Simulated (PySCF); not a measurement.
Calculation: B3LYP-D3(BJ)/def2-TZVP // B3LYP-D3(BJ)/def2-SVP run with PySCF. Isolated molecules, 0 K electronic values unless said otherwise. One relaxed conformer stands for a flexible species; it need not be the lowest. B3LYP has the VWN-RPA correlation part, as in Gaussian. Delta-SCF ions had no search for a lower state. 

Reference species (SMILES): `C[Si](C)(C)C` (neutral, multiplicity 1).

```json
{
  "HOMO": "-8.10 eV",
  "vertical ionisation energy (Delta-SCF)": "10.11 eV"
}
```

Changed species: `CC[Si](CC)(CC)C` (3 of 4 CH3 replaced by C2H5; the reference has 0 of 4 CH3 replaced by C2H5).

Task: Predict the effect on the HOMO and vertical ionisation energy (Delta-SCF).

Result: the HOMO rises by 0.63 eV, to -7.47 eV; the vertical ionisation energy (Delta-SCF) decreases by 0.78 eV, to 9.33 eV.
